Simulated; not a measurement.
Start from `[CH3][Zn][N]([SiH3])[SiH3]` and change one atom or group to get `[SiH3]N([SiH3])[Si]Br`.

PBE0-D4/def2-TZVP geometries, multiplicity 1. Each molecule was computed in one conformer, which needn't be the lowest.

Scalar relativity is left out up to krypton.

```csv
property,`[CH3][Zn][N]([SiH3])[SiH3]`
HOMO–LUMO gap (PBE/def2-TZVPP) / eV,4.61
HOMO energy (PBE0/def2-TZVPP) / eV,-7.29
LUMO energy (ωB97M-V/def2-TZVPP) / eV,0.89
HOMO–LUMO gap (ωB97M-V/def2-TZVPP) / eV,10.45
HOMO energy (PBE/def2-TZVPP) / eV,-6.04
size of the dipole moment (B3LYP/def2-TZVPP) / D,1.77
```

(1) What does the change do to each property? (An estimate is asked.)

Results:

(1) The calculation gave: 
```tsv
property	`[SiH3]N([SiH3])[Si]Br`	shift
HOMO–LUMO gap (PBE/def2-TZVPP) / eV	3.20	-1.41
HOMO energy (PBE0/def2-TZVPP) / eV	-7.16	0.13
LUMO energy (ωB97M-V/def2-TZVPP) / eV	-0.22	-1.11
HOMO–LUMO gap (ωB97M-V/def2-TZVPP) / eV	9.01	-1.44
HOMO energy (PBE/def2-TZVPP) / eV	-6.11	-0.07
size of the dipole moment (B3LYP/def2-TZVPP) / D	1.79	0.02
```

With PBE0 the HOMO rises by 0.13 eV and the LUMO falls by 1.54 eV, so the gap narrows by about 1.67 eV. PBE moves the HOMO by -0.07 eV and ωB97M-V by 0.34 eV. Dipoles are sizes alone; their direction can turn.

B3LYP here is the variant with VWN-RPA as its local correlation; programs differ in this.

Spin–orbit coupling is left out; it splits and shifts lone-pair levels of the heavy atoms by tenths of an eV.

Positive LUMOs are unbound, so they and the gaps depend on the basis.

Wall times of runs on species here (11 to 14 atoms): B97M-V/def2-TZVPP single point (2 runs), 2.8 to 3.5 s each; PBE0-D4/def2-TZVPP single point (2 runs), 2.3 to 5.5 s each; PBE0-D4/def2-TZVP relaxation (2 runs), 14 to 19 s each; PBE0-D4/def2-TZVP vibrational analysis (2 runs), 83 s to 2.1 min each. They ran on one NVIDIA H100 GPU, with 2 to 3 threads of AMD EPYC 7R13 (where recorded). Some hosts and some GPUs were shared, and the program was a development build.
